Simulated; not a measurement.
Program: an electronic-structure code.

The input (input.yaml):

```yaml
crystal:
  periodic: [false, false, false]
  atoms:
    - { symbol: O, position_ang: [-1.238347, 1.74526, 1.123201] }
    - { symbol: B, position_ang: [-0.53582, 0.749685, 0.497043] }
    - { symbol: Si, position_ang: [-0.25361, -0.97937, 1.553142] }
    - { symbol: O, position_ang: [-0.07669, 0.981762, -0.78424] }
    - { symbol: Si, position_ang: [0.807644, 0.021735, -1.848011] }
    - { symbol: H, position_ang: [-1.311096, 2.520594, 0.52319] }
    - { symbol: H, position_ang: [1.210012, -1.291596, 1.712627] }
    - { symbol: H, position_ang: [-0.865146, -2.159726, 0.847611] }
    - { symbol: H, position_ang: [-0.860364, -0.896098, 2.922946] }
    - { symbol: H, position_ang: [2.10898, 0.703176, -2.135689] }
    - { symbol: H, position_ang: [0.025876, -0.117099, -3.116596] }
    - { symbol: H, position_ang: [1.06566, -1.333424, -1.261223] }
basis:
  gaussian: { orbitals: "6-31G*" }
hamiltonian:
  xc: pbe
  dispersion: d4
neb:
  order_check: false
  images: 2
  f_tol: 0.05
  max_iterations: 8
  climbing: false
  final_atoms:
    - { symbol: O, position_ang: [-1.15996678, 1.97866437, 0.7971781] }
    - { symbol: B, position_ang: [-0.492343, 0.87780638, 0.32065148] }
    - { symbol: Si, position_ang: [-0.30198995, -0.82501131, 1.46034898] }
    - { symbol: O, position_ang: [0.02466794, 1.00601842, -0.94346495] }
    - { symbol: Si, position_ang: [0.88084434, -0.04081074, -1.93590238] }
    - { symbol: H, position_ang: [-1.49980249, 1.81950572, 1.69771219] }
    - { symbol: H, position_ang: [1.13216772, -1.17114577, 1.75011493] }
    - { symbol: H, position_ang: [-0.92442775, -2.02846487, 0.80815742] }
    - { symbol: H, position_ang: [-0.98959567, -0.63721929, 2.78938565] }
    - { symbol: H, position_ang: [2.16982975, 0.61455459, -2.32015493] }
    - { symbol: H, position_ang: [0.06973842, -0.31597068, -3.1632929] }
    - { symbol: H, position_ang: [1.16797647, -1.33302783, -1.22673259] }
  initial_path:
    images:
      - { positions_ang: [[-1.238347, 1.74526, 1.123201], [-0.53582, 0.749685, 0.497043], [-0.25361, -0.97937, 1.553142], [-0.07669, 0.981762, -0.78424], [0.807644, 0.021735, -1.848011], [-1.311096, 2.520594, 0.52319], [1.210012, -1.291596, 1.712627], [-0.865146, -2.159726, 0.847611], [-0.860364, -0.896098, 2.922946], [2.10898, 0.703176, -2.135689], [0.025876, -0.117099, -3.116596], [1.06566, -1.333424, -1.261223]] }
      - { positions_ang: [[-0.83965238, 1.7190521, 0.96593228], [-0.58699291, 0.50691695, 0.41290847], [-0.37714344, -1.04908544, 1.58983469], [-0.5203874, 0.41215156, -0.96755703], [0.76265037, 0.13122565, -1.82028285], [-0.9766362, 2.4049948, 0.28959622], [0.95610998, -1.66703289, 1.42481496], [-1.31738028, -2.02151167, 1.30064144], [-0.47082475, -0.66413688, 2.9946174], [1.59006935, 1.2537752, -1.76962813], [0.40509144, -0.08901813, -3.17638731], [1.45219521, -0.99243226, -1.21048915]] }
      - { positions_ang: [[-0.81352563, 1.79685356, 0.85725798], [-0.57250058, 0.54962408, 0.3541113], [-0.39327008, -0.99763254, 1.55890369], [-0.48660142, 0.42023704, -1.02063201], [0.78705048, 0.11037706, -1.84957998], [-1.03953836, 2.1712987, 0.68110362], [0.93016189, -1.62688281, 1.43731094], [-1.33714087, -1.97775796, 1.28749025], [-0.51390197, -0.57784397, 2.95009729], [1.6103526, 1.22423473, -1.83111678], [0.41971224, -0.15530869, -3.19195294], [1.4863007, -0.9923002, -1.19899235]] }
      - { positions_ang: [[-1.15996678, 1.97866437, 0.7971781], [-0.492343, 0.87780638, 0.32065148], [-0.30198995, -0.82501131, 1.46034898], [0.02466794, 1.00601842, -0.94346495], [0.88084434, -0.04081074, -1.93590238], [-1.49980249, 1.81950572, 1.69771219], [1.13216772, -1.17114577, 1.75011493], [-0.92442775, -2.02846487, 0.80815742], [-0.98959567, -0.63721929, 2.78938565], [2.16982975, 0.61455459, -2.32015493], [0.06973842, -0.31597068, -3.1632929], [1.16797647, -1.33302783, -1.22673259]] }
  spring: -5.0
```

Command:

```bash
$ dft run input.yaml --threads 2 --pin off --max-ram 3072MiB --backend cpu --events-out ev --progress --plain --runs-dir out
```

Q: What happens when this is run?

A: The input was rejected before any iteration.

```
Error: invalid value for `neb.spring`: must be finite and > 0; got -5 eV/Å²
```

The PBE-D4/6-31G* path search behind this (12 atoms in its input) lasted 0.02 s of wall time on 2 threads of Intel Xeon Platinum 8375C (Ice Lake), with a peak memory of 0.059 GiB. The host was shared, so the time is rough. The program was a development build.
